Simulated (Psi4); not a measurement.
Psi4 was given this input:
```
memory 2 GB

molecule {
0 2
C    -0.00592064    0.06255727    0.04919876
C     0.05276925    0.74146840    1.29776337
C    -0.04143606   -0.73565075    1.32173897
C     0.71684363    0.01914460   -1.25871358
C    -0.78709602    0.06699964   -1.21998696
H     0.71989492    1.44391333    1.74538562
H    -0.98300469   -1.19090749    1.60534724
H     0.81949464   -1.32985821    1.61492175
H     1.19255360   -0.91053662   -1.53692256
H     1.25302117    0.90112219   -1.57731201
H    -1.33584518   -0.82610055   -1.48128458
H    -1.27707539    0.98525249   -1.51013864
}

set {
  basis cc-pvdz
  reference uks
}

energy('cam-b3lyp')
print_variables()
```

Question: What is the computed total energy (CAM-B3LYP/cc-pVDZ (Psi4 1.11))?

Answer: -194.4770 Eh

Question: What is the computed nuclear repulsion energy (CAM-B3LYP/cc-pVDZ)?

Answer: 162.1801 Eh

The total energy belongs to the state on which the SCF converged, which isn't shown to be the lowest. The nuclear repulsion energy depends only on the geometry.

Question: Roughly what does it cost on one core?

Answer: about 17 core-seconds (a rough figure).
